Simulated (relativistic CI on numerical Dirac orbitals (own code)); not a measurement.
**Th21+: sensitivity of the levels to the model**

Base calculation: Dirac-Coulomb-Breit CI, KLI orbitals optimised for each configuration, model QED, unscaled Slater integrals.

Configurations in the expansion (outside the closed core [Kr] 4d10): 4f14.5s2.5p6.5d, 4f14.5s2.5p6.5f, 4f14.5s2.5p5.5d2, 4f14.5s2.5p6.6s, 4f14.5s.5p6.5d2, 4f14.5s2.5p6.5g, 4f14.5s2.5p5.5d.5f, 4f14.5s2.5p6.6p, 4f14.5s.5p6.5d.5f, 4f14.5s2.5p5.5d.5g, 4f14.5s2.5p6.6d, 4f14.5s2.5p5.5d.6s, 4f14.5s2.5p6.7s, 4f14.5s2.5p6.6f, 4f14.5s.5p6.5d.5g, 4f14.5s2.5p5.5d.6p, 4f14.5s2.5p6.7p, 4f13.5s2.5p6.5d2, 4f14.5s2.5p6.7d, 4f14.5s2.5p5.5d.6d, 4f14.5p6.5d3, 4f14.5p5.5d4, 4f14.5p5.5d3.5f, 4f14.5p6.5d.5f2, 4f14.5p6.5f3, 4f14.5p5.5d2.5f2, 4f14.5p6.5f2.6s, 4f14.5p6.5f2.5g, 4f14.5p5.5d.5f3. Double excitations out of closed p, d and f shells are left out; levels of such configurations are missing from the list, as are those of other unlisted configurations, and high levels can miss mixing partners. These lack a partner that the ground configuration has and come out too high: 4f14.5s2.5p5.5d.5g, 4f14.5s2.5p5.5d.6s, 4f14.5s2.5p5.5d.6p, 4f13.5s2.5p6.5d2, 4f14.5s2.5p5.5d.6d.

Variants: (1) QED terms removed. Shifts of the energy above 4f14.5s2.5p6.5d 2D_3/2, in cm⁻¹, for the lowest level and the first level of each name with at least 55 % of one term (blank where a level changes its place among those of its configuration and J or its character, or is not in the variant):

```csv
Level,Base,Δ(1)
4f14.5s2.5p6.5d 2D_3/2,0,0
4f14.5s2.5p6.5d 2D_5/2,74529,-176
4f14.5s2.5p5.5d2 4D°_1/2,733162,+893
4f14.5s2.5p5.5d2 4G°_9/2,810533,+746
4f14.5s2.5p5.5d2 2F°_5/2,892780,+516
4f14.5s2.5p5.5d2 2P°_1/2,922568,+584
4f14.5s2.5p6.6s 2S_1/2,948945,-2434
4f14.5s2.5p5.5d2 2P°_3/2,971744,+583
4f14.5s2.5p6.5f 2F°_7/2,1056543,+54
4f14.5s2.5p6.5f 2F°_5/2,1057519,+173
4f14.5s2.5p6.6p 2P°_1/2,1169434,-605
4f14.5s2.5p6.6p 2P°_3/2,1337904,-685
4f14.5s2.5p5.5d.6s 4P°_1/2,1679202,-1529
4f14.5s2.5p6.6d 2D_3/2,1689289,-259
4f14.5s2.5p5.5d.5f 4G_5/2,1697823,+874
4f14.5s2.5p5.5d.6s 4P°_3/2,1698751,-1542
4f14.5s2.5p5.5d.6s 2P°_1/2,1708179,-1537
```

At this charge energies of transitions that change n are usually good to better than 1 %, and those within a shell (Δn = 0) to a few per cent.

Ionisation energy from the two ground configurations alone: base 507.625 eV. The NIST ASD value (theoretical) is 508 eV.

LS names give the leading component of a level, which can be under half, so a name can repeat, a term be missing and a line seem to break the LS rules.

Timing: of two timed runs behind this, the shorter took 11 s of wall time and the longer 13 s, on one thread of Intel Xeon 6975P-C (Granite Rapids). The hosts were shared, so the times are rough.
